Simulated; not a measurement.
Reactions of C₂H₆ClFGe (`FC[CH](Cl)[GeH3]`).

Isolated molecules relaxed with PBE0-D4/def2-TZVP; ΔE leaves out vibrations. CBS: MP2 limit from def2 TZ/QZ plus the TZ coupled-cluster correction, frozen cores. This one scheme is used for every species, atoms too. Open shells (•) are unrestricted, without spin–orbit coupling. Spin–orbit coupling would lower the free atoms: a little for C, Cl, F; clearly for Ge. Bonds to Ge are less sure, by a few kJ/mol each and by 10 to 20 or more in all where they break to atoms, as the def2 sets lack core-valence functions. Scalar relativity is left out up to krypton. Each species was taken in one conformer, which may not be the lowest.

Problem. Order these by ΔE at CCSD(T)/CBS, lowest first. (Estimate.)
A. `FC[CH](Cl)[GeH3]` → `FCCCl` + `[GeH2]`
B. `FC[CH](Cl)[GeH3]` + H₂O → `O[CH](Cl)[GeH3]` + fluoromethane
C. `FC[CH](Cl)[GeH3]` + `[OH][GeH2][GeH3]` → `[OH][GeH]([GeH3])[GeH3]` + `FCCCl`
D. `FC[CH](Cl)[GeH3]` + H₂ → `Cl[CH2][GeH3]` + fluoromethane
E. `FC[CH](Cl)[GeH3]` → 2 C• + Cl• + F• + Ge• + 6 H•
F. `FC[CH](Cl)[GeH3]` + H–F → `FC[CH](F)[GeH3]` + HCl
G. `FC[CH](Cl)[GeH3]` + `FC1CC1` → `F[C@H]1C[C@@H]1[GeH3]` + `FCCCl`
H. `FC[CH](Cl)[GeH3]` + H₂ → `C[CH](Cl)[GeH3]` + H–F

Solution. H (-109.4 kJ/mol), C (-54.2 kJ/mol), D (-43.1 kJ/mol), G (-9.7 kJ/mol), F (+36.8 kJ/mol), B (+59.8 kJ/mol), A (+150.4 kJ/mol), E (+3673.3 kJ/mol).

Largest T1 diagnostic: 0.012, for `[OH][GeH]([GeH3])[GeH3]`.

Wall times of runs on species here (2 to 12 atoms): PBE0-D4/def2-TZVP vibrational analysis (10 runs), 0.15 s to 1.9 min each on 2 to 4 threads; PBE0-D4/def2-TZVP relaxation (16 runs), 0.15 to 45 s each on 2 to 4 threads, plus one NVIDIA H100 GPU for 2 of the runs. They ran on various AMD EPYC and Arm Neoverse processors (where recorded). Some hosts and some GPUs were shared, and the program was a development build.
